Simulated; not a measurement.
Compare A (`O[SiH2][CH2][SbH2]`) with its isomer B (`C[SiH](O)[SbH2]`).

Calculated with an electronic-structure code (gas phase, PBE0-D4/def2-TZVP geometries, no zero-point term in ΔE). CCSD(T)/CBS adds triple-zeta CCSD(T) − MP2 to the extrapolated MP2 energy (def2 sets, frozen cores). Functionals use def2-TZVPP. Elements past krypton have def2 core potentials. For Sb outer-core shells are correlated without core-valence functions, which leaves a few kJ/mol of doubt a bond. Each species was taken in one conformer, which may not be the lowest.

A:

Z-matrix (Å, degrees):
```
Si
C 1 1.848
O 1 1.654 2 105.4
H 1 1.492 2 112.6 3 119.9
H 1 1.490 2 110.2 3 -119.6
Sb 2 2.178 1 110.8 3 42.5
H 2 1.091 1 110.6 3 163.1
H 2 1.092 1 111.2 3 -76.3
H 3 0.957 1 118.4 2 -178.1
H 6 1.715 2 94.0 1 134.1
H 6 1.711 2 94.1 1 43.1
```

B:

```xyz
11

C     0.028    1.174    0.737
Si   -0.565   -0.154   -0.431
O    -1.740   -1.100    0.254
Sb    1.261   -1.826   -1.124
H     0.812    1.770    0.262
H    -0.788    1.849    1.013
H     0.439    0.736    1.650
H    -1.089    0.504   -1.667
H    -2.553   -0.671    0.524
H     1.958   -1.759    0.436
H     2.238   -0.524   -1.654
```

Which isomer does CCSD(T)/CBS put lower? Give the gap. (An estimate is asked.)

Computed: B, by 10.7 kcal/mol.

Give E(B) − E(A) in kcal/mol with PBE-D4, PBE0-D4, ωB97M-V, CCSD(T)/def2-TZVPP, B2PLYP, HF/def2-TZVPP, r2SCAN-D4. (Best estimate.)

The calculation gave: PBE-D4 -13.1, PBE0-D4 -13.0, ωB97M-V -11.0, CCSD(T)/def2-TZVPP -9.9, B2PLYP -11.1, HF/def2-TZVPP -10.6, r2SCAN-D4 -12.3. None reverses the order clearly.

Largest T1 diagnostic: 0.013.

Wall-clock times of runs on species here (11 atoms): PBE-D4/def2-TZVPP single point (2 runs), 2.4 to 2.9 s each; PBE0-D4/def2-TZVPP single point (2 runs), 3.5 to 3.7 s each; B97M-V/def2-TZVPP single point, 9 s; wB97M-V/def2-TZVPP single point (2 runs), 12 to 14 s each; PBE0-D4/def2-TZVP vibrational analysis, 2.5 min; CCSD(T)/def2-TZVPP single point (2 runs), 3.5 to 4.1 min each. They ran on 4 threads of Arm Neoverse V1 or Arm Neoverse V2. The hosts were shared with other jobs. The program was a development build.
